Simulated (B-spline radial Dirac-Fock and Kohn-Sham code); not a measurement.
# The Pt-like isoelectronic sequence (78 electrons), Z = 78 to 86

The computed values come from an atomic code on a B-spline grid: Dirac-Fock energy differences between relaxed states, corrected for Breit and QED terms. Binding energies in eV, tabulated ground configurations. Correlation and solid-state effects are left out.

```
 ion      configuration    2p1/2   3p3/2      4s  4f7/2  outermost level  NIST ionisation energy
  Pt  [Xe] 4f14 5d9 6s1  13281.0  2659.2   739.2  77.27        7.45 (6s)                 8.95883
 Au⁺     [Xe] 4f14 5d10  13750.1  2765.8   784.2  97.97    18.55 (5d5/2)          20.203 ± 0.025
Hg²⁺     [Xe] 4f14 5d10  14236.4  2880.5   836.3  125.1    32.98 (5d5/2)            34.49 ± 0.05
Tl³⁺     [Xe] 4f14 5d10  14736.5  2999.4   891.7  154.9    49.29 (5d5/2)            51.14 ± 0.04
Pb⁴⁺     [Xe] 4f14 5d10        ?       ?       ?      ?                ?                       ?
Bi⁵⁺     [Xe] 4f14 5d10  15777.8  3249.0  1011.4  221.5    86.79 (5d5/2)              88.4 ± 0.7
Po⁶⁺     [Xe] 4f14 5d10  16319.4  3379.5  1075.6  258.0    107.8 (5d5/2)                 108 ± 2
At⁷⁺     [Xe] 4f14 5d10  16875.3  3513.7  1142.7  296.6    130.2 (5d5/2)             130.1 ± 2.1
Rn⁸⁺     [Xe] 4f14 5d10  17445.8  3651.5  1212.4  337.2    153.9 (5d5/2)               154 ± 2.2
```

**Question.** Fill in the row of Pb⁴⁺.

**Answer.** 2p1/2 15250.2, 3p3/2 3122.3, 4s 950.1, 4f7/2 187.1, outermost 67.27 (5d5/2), NIST 68.8 ± 0.5 eV.

NIST's values are for the lowest levels; a dash marks a value that is missing or belongs to another shell. Their kind here: measured, semi-empirical, theoretical.
